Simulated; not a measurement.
Input: A basis named .json is the Basis Set Exchange file of that set.

Input:
```yaml
crystal:
  periodic: [false, false, false]
  atoms:
    - {symbol: Fe, position_ang: [0.00000000, 0.00000000, 0.00000000]}
basis:
  gaussian:
    orbitals: def2-QZVPPD.json
    fitting: {mean_field: def2-universal-jkfit, correlation: def2-QZVPPD-RIFIT.json}
total_charge: 1
magnetization: {spin_polarized: true, initial_magnetization: 5}
correlation: {method: mp2, electrons: outside_noble_gas}
scf: {lower_state_search: full}
```

Predict the final energy.

-1262.37046 Eh (RI-MP2/def2-QZVPPD). The basis has 100 functions.
